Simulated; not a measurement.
Consider the atomization: `C[CH](C)[In]([F])[CH](C)C` → 6 C• + F• + 14 H• + In•.

Gas-phase electronic energies from the program, PBE0-D4/def2-TZVP geometries. CCSD(T)/CBS adds triple-zeta CCSD(T) − MP2 to the extrapolated MP2 energy (def2 sets, frozen cores). This one scheme is used for every species, atoms too. For atomizations the MP2-based limit and the directly extrapolated one differ by several kJ/mol either way, and by 10 to 25 for some Ge, Se and Sn compounds, so smaller differences from it don't rank the levels. DFT in def2-TZVPP. No spin–orbit coupling; open shells (•) take unrestricted orbitals. Spin–orbit coupling would lower the free atoms: a little for C, F; strongly for In. def2 core potentials past Kr. For In outer-core shells are correlated without core-valence functions, so the limit isn't a true one: a few kJ/mol of doubt a bond, and 10 to 20 or more in all where bonds break to atoms. One conformer a species, not always the lowest.

`C[CH](C)[In]([F])[CH](C)C`:

Z-matrix (Å, degrees):
```
C
C 1 1.523
H 1 1.098 2 110.3
H 1 1.094 2 112.6 3 -119.7
H 1 1.093 2 111.4 3 119.0
In 2 2.165 1 109.0 3 -176.5
C 2 1.523 1 111.4 3 -56.2
H 2 1.094 1 109.6 3 65.3
F 6 1.995 2 103.2 1 60.3
C 6 2.165 2 151.8 1 -119.6
H 7 1.093 2 111.4 1 -62.8
H 7 1.094 2 112.6 1 175.9
H 7 1.098 2 110.3 1 56.2
C 10 1.521 6 114.1 2 -14.1
C 10 1.522 6 109.4 2 -141.1
H 10 1.097 6 102.9 2 103.7
H 14 1.097 10 110.6 6 177.6
H 14 1.094 10 111.8 6 -63.6
H 14 1.093 10 112.6 6 57.5
H 15 1.092 10 112.1 6 -51.5
H 15 1.095 10 111.6 6 69.2
H 15 1.097 10 110.5 6 -172.1
```

CCSD(T)/CBS gives +8357.9 kJ/mol.

(1) Another level gave +8219.5 kJ/mol. Which?
A. r2SCAN-D4/def2-TZVPP
B. PBE-D4/def2-TZVPP
C. SCS-MP2/def2-TZVPP
D. LDA (SPW92)/def2-TZVPP

Largest T1 diagnostic among the species: 0.015.

Answers

(1) C. SCS-MP2/def2-TZVPP 8219.5, r2SCAN-D4 8358.2, LDA (SPW92) 9460.0, PBE-D4 8479.2 kJ/mol.

From BLYP to BHLYP (50 % exact exchange), in def2-TZVPP and without D4, ΔE moves by −106.9 kJ/mol: exact exchange takes away binding that semilocal exchange gives to molecules. At CCSD(T), def2-SVP lies −357.1 kJ/mol from the extrapolated value and def2-TZVPP −186.7 kJ/mol: correlation converges slowly with the basis, and small sets miss more of it in the bonded molecule than in its fragments. In def2-TZVPP, CCSD(T) changes the Hartree–Fock value by +1932.6 kJ/mol (the triples alone add +107.4 kJ/mol) and MP2 changes it by +2021.7 kJ/mol; breaking electron pairs costs correlation energy, which Hartree–Fock lacks.

Wall times of runs on species here (22 atoms): PBE0-D4/def2-TZVPP single point, 2.9 s; CCSD(T)/def2-SVP single point, 2.9 s; PBE-D4/def2-TZVPP single point, 4.1 s; r2SCAN-D4/def2-TZVPP single point, 4.9 s; CCSD(T)/def2-TZVPP single point, 31 s; PBE0-D4/def2-TZVP relaxation, 1.9 min. They ran on one NVIDIA H100 GPU, with 4 threads of AMD EPYC 7R13. The hosts and some GPUs were shared, and the program was a development build.
